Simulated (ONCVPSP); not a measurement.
# Am: ONCV pseudisation with PBE, scalar-relativistic reference atom.

* Element: Am (Z = 95)
* Generator: ONCVPSP 4.0.1
* Type: optimised norm-conserving Vanderbilt (ONCV)
* Functional: PBE
* Relativity: scalar-relativistic
* Frozen core: [Xe] 4f14 5d10
* Valence charge: 17
* Reference configuration: 5f7 6s2 6p6 6d1 7s1
* Partial waves: 6s+7s: rc 2.10 bohr, ncon 4, nbas 8, qcut 5.7 1/bohr, 3 projectors, debl 0.6 Ha; 6p: rc 2.30 bohr, ncon 5, nbas 8, qcut 7 1/bohr, 2 projectors, debl 1.6 Ha; 6d: rc 3.25 bohr, ncon 4, nbas 7, qcut 2.7 1/bohr, 2 projectors, debl 3.3 Ha; 5f: rc 1.25 bohr, ncon 4, nbas 9, qcut 10.2 1/bohr, 3 projectors, debl 0.8 Ha
* Local potential: polynomial inside 0.95 bohr (lpopt 5, dvloc0 0 Ha)
* Core correction: none

All-electron outer shells of the reference configuration (PBE, scalar-relativistic, ld1.x):

```json
{"shell": "5d", "level (eV)": "-110.79", "outermost node (bohr)": "0.41", "outermost maximum (bohr)": "0.75"}
{"shell": "6s", "level (eV)": "-50.38", "outermost node (bohr)": "0.73", "outermost maximum (bohr)": "1.26"}
{"shell": "6p", "level (eV)": "-22.46", "outermost node (bohr)": "0.83", "outermost maximum (bohr)": "1.52"}
{"shell": "7s", "level (eV)": "-3.76", "outermost node (bohr)": "1.66", "outermost maximum (bohr)": "3.43"}
{"shell": "5f", "level (eV)": "-2.14", "outermost node (bohr)": "0.41", "outermost maximum (bohr)": "0.96"}
{"shell": "6d", "level (eV)": "-1.02", "outermost node (bohr)": "1.01", "outermost maximum (bohr)": "2.48"}
```

(1) Estimate the cutoffs (Ha) at which the residual kinetic energy of the hardest occupied pseudo-wave falls to 1 and 0.1 mHa per electron.

(2) What does a ghost test show?

(3) Which valence shell sets the plane-wave cutoff?

Answers

(1) 53 Ha and 195 Ha.

(2) Ghosts flagged at negative energy: s at -445.7 eV, p at -204.3 eV, d at -264.9 eV; GHOST(+) flagged for s at 324.6 eV. A true bound ghost makes a file unfit for plane-wave use.

(3) 5f: 53 Ha for 1 mHa per electron, against 16 Ha for 6p.

Its largest configuration-test error is +26 meV (5f6 6s2 6p6 6d1 7s2). 1 of 4 tests not solved or not reliable.

Run time: the ONCVPSP run behind this took 9.9 s of wall time on one thread (processor not recorded).
